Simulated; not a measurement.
Question: The radium ion Ra+, [Rn] 7s1. Method: non-relativistic Kohn-Sham, LDA (Slater exchange, Perdew-Wang correlation), spin-polarised, spherical densities, point nucleus; computed with a radial shooting solver on a logarithmic mesh with Libxc functionals. Every spin shell is full or empty, so the densities are truly spherical. Functionals are evaluated on that one density, not self-consistently. Rank these exchange functionals by their error against the exact value of the orbitals, and give that value: LDA, PBEsol, revPBE, WC, AM05, G96, TPSS, revTPSS, MS2, Tao-Mo, MVS.

Answer: Exact: -401.122 hartree. From best to worst, with 100 (|E| - |E exact|)/|E exact| (equal figures are ties): MVS +0.02, revPBE -0.30, G96 +0.43, TPSS -0.49, WC -0.63, MS2 -0.71, Tao-Mo -0.87, revTPSS -0.93, PBEsol -1.77, AM05 -3.50, LDA -3.68.

Cost: the calculation behind this took 0.35 s of wall time on one thread (processor not recorded).
